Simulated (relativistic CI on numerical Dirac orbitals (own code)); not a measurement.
What each ingredient does to the levels of No XCV

Base calculation: Dirac-Coulomb-Breit CI, KLI orbitals optimised for each configuration, a model potential for QED, unscaled Slater integrals.

Configuration list (outside the closed core 1s2): 2s2 2p4, 2s 2p5, 2p6, 2s2 2p3 3s, 2s2 2p3 3p, 2s2 2p3 3d, 2p5 3s, 2p5 3p, 2p5 3d, 2s 2p4 3s, 2s 2p4 3p, 2s2 2p3 4s, 2s 2p4 3d, 2s2 2p3 4p, 2s2 2p3 4d, 2s2 2p3 4f, 2s2 2p2 3s2, 2s2 2p2 3s 3p, 2s2 2p3 5s, 2s2 2p2 3s 3d, 2s2 2p3 5p, 2s2 2p2 3p2, 2s2 2p3 5d, 2s2 2p3 5f, 2s2 2p3 5g, 2s2 2p2 3p 3d, 2s 2p4 4s, 2s 2p3 3s2, 2s2 2p2 3d2, 2s 2p4 4p, 2s 2p4 4d, 2s 2p4 4f, 2s 2p3 3s 3p, 2s 2p3 3s 3d, 2s 2p3 3p2, 2s 2p3 3p 3d. Levels of other configurations are missing.

Variants: (1) P86 correlation estimate; (2) non-relativistic limit; (3) only the first 3 configurations. Shifts of the energy above 2s2 2p4 3P_2, in eV, for the lowest level and the first level of each name with at least 55 % of one term (blank where a level changes its place among those of its configuration and J or its character, or is not in the variant):

```csv
Level,Base,Δ(1),Δ(2),Δ(3)
2s2 2p4 3P_2,0.0,0.0,0.0,0.0
2s2 2p4 1S_0,101.4,0.0,,0.0
2s2 2p4 3P_1,6671.9,0.0,-6671.9,-1.8
2s2 2p4 1D_2,6685.9,0.0,-6629.5,-1.8
2s 2p5 3P°_2,7364.8,-0.1,-6908.9,-1.1
2s 2p5 1P°_1,7504.4,-0.1,,-0.6
2s2 2p4 3P_0,13438.8,0.0,,-2.6
2s 2p5 3P°_0,14071.1,-0.1,-13615.2,-2.2
2s 2p5 3P°_1,14114.9,-0.1,,-2.0
2p6 1S_0,14930.8,-0.1,-13867.4,-0.4
2s2 2p3 3p 3P_0,18277.6,+1.2,-368.8,
2s2 2p3 3d 3P°_0,18393.1,+1.1,,
2s2 2p3 3s 3D°_3,22729.2,+1.2,-4894.1,
2s2 2p3 3s 3S°_1,22730.0,+1.2,,
```

At this charge energies of transitions that change n are usually good to better than 1 %, and those within a shell (Δn = 0) to a few per cent.

Ionisation energy from the two ground configurations alone: base 32695.3 eV. The NIST ASD value (theoretical) is 32700 eV.

LS names give the leading component of a level, which can be under half, so a name can repeat, a term be missing and a line seem to break the LS rules.

Timing: 4 timed runs behind this needed 0.09 to 7.4 s of wall time each, on one thread (processor not recorded).
